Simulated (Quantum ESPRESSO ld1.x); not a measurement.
The numbers below are computed, except where a source is named.
All-electron atom: Gd13+ in [Kr] 4d10 4f5.

Code: ld1.x of Quantum ESPRESSO 7.5. Model: scalar-relativistic Kohn-Sham, LDA (Slater exchange, Perdew-Wang correlation), spin-polarised, spherical densities, point nucleus; open shells are filled with parallel spins first.

Energy parts (hartree):
total: -11212.324
kinetic: 12040.944
electron-nucleus: -26902.239
Hartree: 3881.853
exchange-correlation: -232.881

Orbitals (lengths in bohr, moments of r in powers of bohr):
orbital  occ.  eigenvalue (hartree)  <1/r>      <r^4>
1s up       1              -1848.60  71.61  1.143e-06
1s down     1              -1848.60  71.61  1.143e-06
2s up       1              -312.684  16.61  0.0001818
2s down     1              -312.680  16.61  0.0001818
2p up       3              -279.361  15.52  0.0001357
2p down     3              -279.359  15.52  0.0001357
3s up       1              -76.1943  6.093   0.007048
3s down     1              -76.0976  6.099   0.007025
3p up       3              -65.8687  5.731   0.007378
3p down     3              -65.7730  5.736   0.007349
3d up       5              -52.2041  5.440   0.005880
3d down     5              -52.1293  5.446   0.005845
4s up       1              -22.2344  2.596     0.1657
4s down     1              -22.0338  2.594     0.1660
4p up       3              -18.7914  2.397     0.2112
4p down     3              -18.5940  2.394     0.2119
4d up       5              -14.0130  2.141     0.3004
4d down     5              -13.8189  2.137     0.3025
4f up       5              -8.70380  1.769     0.5629
4f down     0              -8.50965  1.762     0.5814

The highest occupied level is 4f up at -236.84 eV. Spin moment in Bohr magnetons: 5. The density falls to 0.001 e/bohr^3 at r = 1.92 bohr. For comparison, the ionisation energy in NIST's Atomic Spectra Database is 268 eV (theoretical). In exact Kohn-Sham theory the highest level is minus the ionisation energy, but local and semilocal functionals leave it too shallow, through self-interaction and a potential that decays too fast; potentials with the right tail come closer.

Time and hardware: the run behind this took 1.7 s of wall time on one thread (processor not recorded).
